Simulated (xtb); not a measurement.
xtb input (GFN2-xTB):

```bash
xtb mol.xyz --gfn 2 --sp --chrg 1 --uhf 0
```
mol.xyz:
```
5

Ga     0.18546186     0.18053741     0.23163995
O      0.73810061    -0.14044165    -1.46414454
H      1.59968270     0.23476052    -1.67558268
O     -1.43790788    -0.54078407     0.59009248
H     -1.75054230    -0.38161444     1.48716059
```

End of the output:

```
         :::::::::::::::::::::::::::::::::::::::::::::::::::::
         ::                     SUMMARY                     ::
         :::::::::::::::::::::::::::::::::::::::::::::::::::::
         :: total energy              -9.873520037607 Eh    ::
         :: gradient norm              0.063874418116 Eh/a0 ::
         :: HOMO-LUMO gap              2.288894730882 eV    ::
         ::.................................................::
         :: SCC energy                -9.911359059412 Eh    ::
         :: -> isotropic ES            0.158905265588 Eh    ::
         :: -> anisotropic ES         -0.005997966025 Eh    ::
         :: -> anisotropic XC          0.001314738752 Eh    ::
         :: -> dispersion             -0.001236201106 Eh    ::
         :: repulsion energy           0.037839021804 Eh    ::
         :: add. restraining           0.000000000000 Eh    ::
         :: total charge               1.000000000000 e     ::
         :::::::::::::::::::::::::::::::::::::::::::::::::::::

           -------------------------------------------------
          |                Property Printout                |
           -------------------------------------------------

    * Orbital Energies and Occupations

         #    Occupation            Energy/Eh            Energy/eV
      -------------------------------------------------------------
         1        2.0000           -0.9438248             -25.6828
         2        2.0000           -0.9342005             -25.4209
         3        2.0000           -0.8610841             -23.4313
         4        2.0000           -0.8080347             -21.9877
         5        2.0000           -0.7899845             -21.4966
         6        2.0000           -0.7441509             -20.2494
         7        2.0000           -0.7419836             -20.1904
         8        2.0000           -0.7398594             -20.1326 (HOMO)
         9                         -0.6557441             -17.8437 (LUMO)
        10                         -0.3853032             -10.4846
        11                         -0.3172594              -8.6331
        12                         -0.2977591              -8.1024
        13                         -0.2028672              -5.5203
        14                         -0.1851046              -5.0370
        15                         -0.1675046              -4.5580
Note: The following floating-point exceptions are signalling: IEEE_UNDERFLOW_FLAG IEEE_DENORMAL
normal termination of xtb
        16                         -0.1203666              -3.2753
        17                         -0.0536468              -1.4598
        18                          0.4419934              12.0273
        19                          0.4897959              13.3280
      -------------------------------------------------------------
                  HL-Gap            0.0841153 Eh            2.2889 eV
             Fermi-level           -0.6978017 Eh          -18.9882 eV

     #   Z          covCN         q      C6AA      α(0)
     1  31 Ga       1.518     0.652   213.874    33.536
     2   8 O        1.558    -0.255    18.306     5.773
     3   1 H        0.811     0.429     0.433     1.034
     4   8 O        1.558    -0.255    18.306     5.773
     5   1 H        0.811     0.429     0.433     1.034

 Mol. C6AA /au·bohr⁶  :        570.988201
 Mol. C8AA /au·bohr⁸  :      37879.323991
 Mol. α(0) /au        :         47.148749

Wiberg/Mayer (AO) data.
largest (>0.10) Wiberg bond orders for each atom

 ---------------------------------------------------------------------------
     #   Z sym  total        # sym  WBO       # sym  WBO       # sym  WBO
 ---------------------------------------------------------------------------
     1  31 Ga   2.629 --     4 O    1.287     2 O    1.287
     2   8 O    2.401 --     1 Ga   1.287     3 H    0.784     4 O    0.328
     3   1 H    0.816 --     2 O    0.784
     4   8 O    2.401 --     1 Ga   1.287     5 H    0.784     2 O    0.328
     5   1 H    0.816 --     4 O    0.784
 ---------------------------------------------------------------------------

Topologies differ in total number of bonds
Writing topology from bond orders to xtbtopo.mol

molecular dipole:
                 x           y           z       tot (Debye)
 q only:        0.444       0.432       0.554
   full:        1.078       1.049       1.346       5.132
molecular quadrupole (traceless):
                xx          xy          yy          xz          yz          zz
 q only:        3.497       1.595      -5.836      -9.364      -1.909       2.339
  q+dip:        3.584       2.058      -6.184      -9.278      -1.505       2.600
   full:        2.948       1.481      -4.985      -7.792      -1.464       2.037

           -------------------------------------------------
          | TOTAL ENERGY               -9.873520037607 Eh   |
          | GRADIENT NORM               0.063874418116 Eh/α |
          | HOMO-LUMO GAP               2.288894730882 eV   |
           -------------------------------------------------

------------------------------------------------------------------------
------------------------------------------------------------------------
 total:
 SCF:
```

This state (charge 1, singlet) is run at the relaxed geometry of the species with charge 0 and multiplicity 2.
